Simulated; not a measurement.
Geometry optimisation, DFT PBE, scalar-relativistic, plane waves, PAW.

Input:

```yaml
crystal:
  lattice:
    - [0.0, 5.43, 5.43]
    - [5.43, 0.0, 5.43]
    - [5.43, 5.43, 0.0]
  atoms:
    - { symbol: Si, position: [0.0, 0.0, 0.0] }
    - { symbol: Si, position: [0.125, 0.125, 0.125] }
    - { symbol: Si, position: [0.0, 0.0, 0.5] }
    - { symbol: Si, position: [0.125, 0.125, 0.625] }
    - { symbol: Si, position: [0.0, 0.5, 0.0] }
    - { symbol: Si, position: [0.125, 0.625, 0.125] }
    - { symbol: Si, position: [0.0, 0.5, 0.5] }
    - { symbol: Si, position: [0.125, 0.625, 0.625] }
    - { symbol: Si, position: [0.5, 0.0, 0.0] }
    - { symbol: Si, position: [0.625, 0.125, 0.125] }
    - { symbol: Si, position: [0.5, 0.0, 0.5] }
    - { symbol: Si, position: [0.625, 0.125, 0.625] }
    - { symbol: Si, position: [0.5, 0.5, 0.0] }
    - { symbol: Si, position: [0.625, 0.625, 0.125] }
    - { symbol: Si, position: [0.5, 0.5, 0.5] }
    - { symbol: Si, position: [0.625, 0.625, 0.625] }
    - { symbol: F, position: [0.75087892, 0.75420579, 0.75149649], spin: 1.0 }
magnetization:
  spin_polarized: true
basis:
  ecutwfc: 420.0
kpoints:
  mp_grid: { grid: [2, 2, 2] }
hamiltonian:
  xc: pbe
  pseudopotentials: { kind: paw, paw: { folder: soft_1 } }
scf:
  occupations: { method: gaussian, width: 0.05 }
  lower_state_search: "off"
relax:
  f_tol: 0.03
  max_steps: 60
  adjacent_minimum: "off"
```

Run as:

```bash
$ dft run input.yaml --threads 2 --pin off --max-ram 5120MiB --backend cpu --events-out ev --progress --plain --runs-dir out
```

Problem. Where does it end, and by what steps?

Solution. The run converged. Limits of this set-up: coarse k mesh, a small cell, in which the defect meets its images. After 11 steps the energy has fallen by 0.077 eV; Si12 moved furthest, 0.25 Å. Joined: Si12–F17 (2.33 → 1.89 Å).

```
step  energy less start (eV)  largest force component (eV/Å)  accepted
   0                  0.0000                           0.313       yes
   1                 -0.0227                           0.085       yes
   2                 -0.0258                           0.047       yes
   3                 -0.0287                           0.041       yes
   4                 -0.0299                           0.036       yes
   5                 -0.0310                           0.045       yes
   6                 -0.0333                           0.071       yes
   7                 -0.0468                           0.097       yes
   8                 -0.0617                           0.125       yes
   9                  0.0675                           1.206        no
  10                 -0.0691                           0.195       yes
  11                 -0.0766                           0.020       yes
```

```xyz
17
Lattice="0.0000 5.4300 5.4300 5.4300 0.0000 5.4300 5.4300 5.4300 0.0000" Properties=species:S:1:pos:R:3
Si 0.010 -0.008 0.010
Si 1.386 1.340 1.386
Si 2.690 2.741 0.072
Si 4.092 4.047 1.385
Si 2.730 -0.014 2.730
Si 4.080 1.351 4.080
Si 5.445 2.703 2.731
Si 6.752 4.111 4.112
Si 0.072 2.741 2.690
Si 1.385 4.047 4.092
Si 2.691 5.360 2.691
Si 3.931 6.931 3.931
Si 2.731 2.703 5.445
Si 4.112 4.111 6.752
Si 5.345 5.520 5.344
Si 6.752 6.751 6.752
F 8.272 8.022 8.271
```

Whether the end is a true minimum wasn't checked by a vibrational analysis.

The run took 2 min on 2 threads of Arm Neoverse V1 (shared host), peak memory 0.7 GiB.
